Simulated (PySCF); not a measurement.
Isomers of C9H8ClN. The calculation used PBE0-D3(BJ)/def2-SVP geometry optimisation, gas phase (PySCF 2.14.0). Energies are electronic, without zero-point or thermal terms, for one conformer each. No frequencies were run at this level. Point groups hold within 0.08 Å.

**Question.** Order them by energy at this level, lowest first, and give relative energies in kcal/mol.
A. `[CH2:1]=[CH:2]/[N:3]=[CH:4]\[c:5]1[cH:6][cH:7][cH:8][cH:9][c:10]1[Cl:11]` with C1–C2–N3–C4 -64°, N3–C4–C5–C6 -35°
B. `Cc1ccc2cc(Cl)ccn12`
C. `Cn1ccc2cccc(Cl)c21`

**Answer.** C (0.0), B (5.2), A (39.2).

As drawn, the highest has a C=N bond and a C=C bond outside aromatic rings, which the lowest lacks.

| SMILES | E (Eh) | E rel (kcal/mol) | dipole (D) | point group | A, B, C (MHz) |
| --- | --- | --- | --- | --- | --- |
| Cn1ccc2cccc(Cl)c21 | -861.69950 | 0.0 | 1.94 | Cs | 1283, 1113, 598.2 |
| Cc1ccc2cc(Cl)ccn12 | -861.69113 | 5.2 | 2.30 | Cs | 2608, 582.0, 477.2 |
| C=C/N=C\c1ccccc1Cl | -861.63695 | 39.2 | 2.84 | C1 | 1295, 793.4, 549.3 |

Timing: 3 timed runs behind this (PBE0-D3(BJ)/def2-SVP geometry optimisation; inputs of 19 atoms) needed 2.5 to 6.1 min of wall time each, on one thread (processor not recorded).
